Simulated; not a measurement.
Results of a calculation; reference values are marked as such.
All-electron atom: neutral nobelium in [Rn] 5f14 7s2.

Code: a radial shooting solver on a logarithmic mesh with Libxc functionals. Model: scalar-relativistic Kohn-Sham, PBE, spin-polarised, spherical densities, finite nucleus; Fermi nuclear charge, rms radius 5.9 fm (estimated from 0.836 A^(1/3) + 0.57 fm).

Energy parts (hartree):
part                       energy
total                 -36541.6537
kinetic                45156.2863
electron-nucleus      -94536.6652
Hartree                13410.3000
exchange-correlation    -571.5748

Orbitals (lengths in bohr, moments of r in powers of bohr; <r^-3> diverges for s and p1/2):
[
 {"orbital": "1s", "occ.": "2", "eigenvalue (hartree)": "-5510.120", "<r^4>": "1.106e-07", "<r^-3>": "-", "<1/r>": "149.8"},
 {"orbital": "2s", "occ.": "2", "eigenvalue (hartree)": "-1073.541", "<r^4>": "0.00001432", "<r^-3>": "-", "<1/r>": "35.39"},
 {"orbital": "2p", "occ.": "6", "eigenvalue (hartree)": "-854.6458", "<r^4>": "0.00001473", "<r^-3>": "74720", "<1/r>": "27.63"},
 {"orbital": "3s", "occ.": "2", "eigenvalue (hartree)": "-279.5557", "<r^4>": "0.0005037", "<r^-3>": "-", "<1/r>": "12.89"},
 {"orbital": "3p", "occ.": "6", "eigenvalue (hartree)": "-220.1712", "<r^4>": "0.0006587", "<r^-3>": "18890", "<1/r>": "10.75"},
 {"orbital": "3d", "occ.": "10", "eigenvalue (hartree)": "-176.6733", "<r^4>": "0.0005177", "<r^-3>": "1885", "<1/r>": "9.832"},
 {"orbital": "4s", "occ.": "2", "eigenvalue (hartree)": "-75.19249", "<r^4>": "0.009679", "<r^-3>": "-", "<1/r>": "5.651"},
 {"orbital": "4p", "occ.": "6", "eigenvalue (hartree)": "-55.88198", "<r^4>": "0.01430", "<r^-3>": "5241", "<1/r>": "4.814"},
 {"orbital": "4d", "occ.": "10", "eigenvalue (hartree)": "-39.30212", "<r^4>": "0.01750", "<r^-3>": "486.3", "<1/r>": "4.337"},
 {"orbital": "4f", "occ.": "14", "eigenvalue (hartree)": "-22.75198", "<r^4>": "0.01737", "<r^-3>": "112.7", "<1/r>": "3.996"},
 {"orbital": "5s", "occ.": "2", "eigenvalue (hartree)": "-17.34243", "<r^4>": "0.1543", "<r^-3>": "-", "<1/r>": "2.627"},
 {"orbital": "5p", "occ.": "6", "eigenvalue (hartree)": "-11.11435", "<r^4>": "0.2664", "<r^-3>": "1375", "<1/r>": "2.217"},
 {"orbital": "5d", "occ.": "10", "eigenvalue (hartree)": "-5.38674", "<r^4>": "0.5095", "<r^-3>": "107.5", "<1/r>": "1.864"},
 {"orbital": "5f", "occ.": "14", "eigenvalue (hartree)": "-0.21409", "<r^4>": "5.076", "<r^-3>": "13.12", "<1/r>": "1.279"},
 {"orbital": "6s", "occ.": "2", "eigenvalue (hartree)": "-2.33906", "<r^4>": "3.856", "<r^-3>": "-", "<1/r>": "1.104"},
 {"orbital": "6p", "occ.": "6", "eigenvalue (hartree)": "-0.94231", "<r^4>": "12.07", "<r^-3>": "193.6", "<1/r>": "0.8260"},
 {"orbital": "7s", "occ.": "2", "eigenvalue (hartree)": "-0.15122", "<r^4>": "435.3", "<r^-3>": "-", "<1/r>": "0.3307"}
]

The highest occupied level is 7s at -4.115 eV. For comparison, the ionisation energy in NIST's Atomic Spectra Database is 6.626 eV (measured). In exact Kohn-Sham theory the highest level is minus the ionisation energy, but local and semilocal functionals leave it too shallow, through self-interaction and a potential that decays too fast; potentials with the right tail come closer. The electron density at the nucleus is 1.637e+07 e/bohr^3 (large components only). Summed over all electrons, <r^2> = 84.89 bohr^2, which gives a Langevin (diamagnetic) susceptibility term of -67.2 x 10^-6 cm^3/mol. The density falls to 0.001 e/bohr^3 at r = 4.95 bohr.

Beside tabulated values, note that scalar-relativistic runs lack spin-orbit coupling.

Timing: the calculation behind this took 0.42 s of wall time on one thread (processor not recorded).
